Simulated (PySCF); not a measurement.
Members of one family of related compounds. Computed with TDDFT CAM-B3LYP/def2-SVPD, vertical, gas phase, core orbitals frozen in the response in PySCF 2.14.0, density-fitted response routines. Geometries: PBE0-D3(BJ)/def2-SVP; one conformer of each isolated species. Triplets are in the Tamm–Dancoff approximation. Relativistic effects are left out although some hold elements past zinc.

Question: Rank by computed S1–T1 gap, highest first.
A. `N[C](=O)[GeH2][C](F)(F)F`
B. `F[C](F)(F)[GeH2][C]1=CC=CS1`
C. `C/N=[CH]/[GeH2][C](F)(F)F`
D. `O[B](O)[GeH2][C](F)(F)F`
E. `[SiH3][CH2][GeH2][C](F)(F)F`

Answer: B (1.87 eV), D (1.01 eV), C (0.82 eV), A (0.57 eV), E (0.45 eV).

```
                     SMILES  S1−T1 (eV)  S1 (eV)  T1 (eV)    S1 mainly    T1 mainly  f(S1)
  F[C](F)(F)[GeH2][c]1cccs1        1.87     5.54     3.68    H→L (84%)    H→L (90%)  0.174
    O[B](O)[GeH2][C](F)(F)F        1.01     6.95     5.95  H→L+1 (76%)  H→L+1 (75%)  0.025
  C/N=[CH]/[GeH2][C](F)(F)F        0.82     4.44     3.62    H→L (96%)    H→L (93%)  0.003
   N[C](=O)[GeH2][C](F)(F)F        0.57     5.04     4.47    H→L (86%)    H→L (86%)  0.003
F[C](F)(F)[GeH2][CH2][SiH3]        0.45     8.07     7.62    H→L (84%)    H→L (60%)  0.044
```

H and L stand for HOMO and LUMO. Singlets come from full response and triplets from the Tamm–Dancoff approximation.

Timing: 5 timed runs behind this (TDDFT CAM-B3LYP/def2-SVPD; inputs of 12 to 15 atoms) needed 4.7 to 15 min of wall time each (median 8.2 min), on one thread of Arm Neoverse N1 or Intel Xeon at 2.5 GHz. The hosts were shared with other jobs, which can slow a run.
